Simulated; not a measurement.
```yaml
crystal:
  periodic: [false, false, false]
  atoms:
    - {symbol: O, position_ang: [-1.781639, 1.210210, 0.070083]}
    - {symbol: C, position_ang: [-1.311888, 0.497779, -0.912397]}
    - {symbol: Cl, position_ang: [0.707389, 1.396552, -1.717735]}
    - {symbol: Al, position_ang: [0.350074, -0.635741, -0.792243]}
    - {symbol: Si, position_ang: [1.311828, -0.801948, 1.452217]}
    - {symbol: H, position_ang: [-2.382871, 1.911036, -0.220692]}
    - {symbol: H, position_ang: [0.375784, -1.737514, -1.833975]}
    - {symbol: H, position_ang: [0.375784, -1.787514, -1.883975]}
    - {symbol: H, position_ang: [0.738074, -1.943899, 2.225975]}
    - {symbol: H, position_ang: [2.788312, -1.016264, 1.413505]}
    - {symbol: H, position_ang: [1.072110, 0.429171, 2.260727]}
basis:
  gaussian: {orbitals: STO-3G}
hamiltonian: {xc: {name: wB97M-V}}
scf: {lower_state_search: off}
output: {forces: true}
```

```sh
$ dft run in.yaml --threads 4 --pin off --events-out ev --progress --plain --max-ram 10444MiB
```

It prints (some lines left out):

```
Functional definition: wB97M-V
508 factors; integrals over basis functions are off by at most 7.8e-5 eV
214 factors; integrals over basis functions are off by at most 3.0e-6 eV
mean field evaluation 1: about -29659.9267 eV, gradient 2.5e1 eV
mean field evaluation 2: about -29662.2656 eV, gradient 1.2e1 eV
mean field evaluation 4: about -29662.8704 eV, gradient 8.6e-1 eV
mean field evaluation 8: about -29662.8447 eV, gradient 8.7e-2 eV
mean field evaluation 16: about -29662.8452 eV, gradient 1.7e-4 eV
mean field -29662.84515140 eV, -1090.0894531155 hartree, gradient 5.5e-6 eV, S^2 0.000000; 0 other end points of the search recorded, 0 dependent functions left out
reference -29662.84518385 eV, -1090.0894543080 hartree; 32, 32 occupied and 11, 11 virtual orbitals, 508 factors
Total energy: -29662.84518385 eV, -1090.0894543080 hartree
Atom 0 at    -1.781639     1.210210     0.070083 Å, force     2.540461    -1.228927     5.268102 eV/Å
Atom 1 at    -1.311888     0.497779    -0.912397 Å, force    -1.357614    -2.779943    -5.015507 eV/Å
Atom 2 at     0.707389     1.396552    -1.717735 Å, force     1.574699    -1.219571    -0.030144 eV/Å
Atom 3 at     0.350074    -0.635741    -0.792243 Å, force    -1.264352     7.102218     6.529749 eV/Å
Atom 4 at     1.311828    -0.801948     1.452217 Å, force     0.843359    -0.736745    -0.636721 eV/Å
Atom 5 at    -2.382871     1.911036    -0.220692 Å, force    -1.924120     1.836304    -1.646073 eV/Å
Atom 6 at     0.375784    -1.737514    -1.833975 Å, force     0.240221  2023.898810  2023.988618 eV/Å
Atom 7 at     0.375784    -1.787514    -1.883975 Å, force    -0.061424 -2027.003364 -2027.185283 eV/Å
Atom 8 at     0.738074    -1.943899     2.225975 Å, force     0.459829     0.946441    -0.665499 eV/Å
Atom 9 at     2.788312    -1.016264     1.413505 Å, force    -1.130794     0.148234     0.257141 eV/Å
Atom 10 at     1.072110     0.429171     2.260727 Å, force     0.079736    -0.963457    -0.864383 eV/Å
Dipole moment:     0.000781    -0.965402    -0.045691 e Å
Checks for a lower state left out: stability, starts, cluster_reference, orbital_swaps, neighbouring_geometries, increment
```

(1) What is wrong with this run?

## Answers

(1) One atom was put on top of another. The run converged. The result belongs to that input, not to the molecule as meant.
